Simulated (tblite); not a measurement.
CH3Se, charge -1, singlet, geometry from GFN2-xTB (a state made from the parent by changing its charge); GFN1-xTB (tblite).

Here is a job for tblite.
```
$ tblite run mol.xyz --method gfn1 --charge -1 --spin 0 --grad --json tblite.json --no-restart

# file mol.xyz
5

C     -1.51229623     0.01795864    -0.02121827
Se     0.43130455    -0.00512178     0.00605142
H     -1.85964116    -0.61033963    -0.83832476
H     -1.84943331     1.04165976    -0.16765882
H     -1.88150295    -0.36493157     0.92754498
```

Task: Write the output that tblite gives for this input, abridged.

Result: 
```
xTB calculator
 | screened Coulomb repulsion
 | Coulomb electrostatics
 |  * isotropic Klopman-Ohno-Mataga-Nishimoto electrostatics
 |  * onsite third-order electrostatics
 | DFT-D3(BJ) dispersion correction

halogen bonding energy    0.0000000000000E+00 Eh
repulsion energy          5.5475995798953E-02 Eh
dispersion energy        -9.3433390385617E-04 Eh
number of electrons       1.4000000000000E+01 e
integral cutoff           2.0076194534669E+01 bohr

------------------------------------------------------------
  cycle        total energy    energy error   density error
------------------------------------------------------------
      1     -7.144927436880  -7.1994691E+00   5.3818608E-01
      2     -7.213650794835  -6.8723358E-02   3.0879028E-01
      3     -7.214689744661  -1.0389498E-03   1.2757670E-01
      4     -7.214673646526   1.6098135E-05   1.0622446E-02
      5     -7.214701716712  -2.8070185E-05   1.2521666E-03
      6     -7.214702169822  -4.5311051E-07   1.5771530E-04
      7     -7.214702183258  -1.3435371E-08   4.7449169E-05
      8     -7.214702184031  -7.7357409E-10   2.2682149E-06
------------------------------------------------------------

electronic energy        -7.2692438459263E+00 Eh
total energy             -7.2147021840312E+00 Eh

Post processing:
 | Mayer-Wiberg bond orders

[Info] Tight-binding results written to 'tblite.txt'
[Info] JSON dump of results written to 'tblite.json'
```
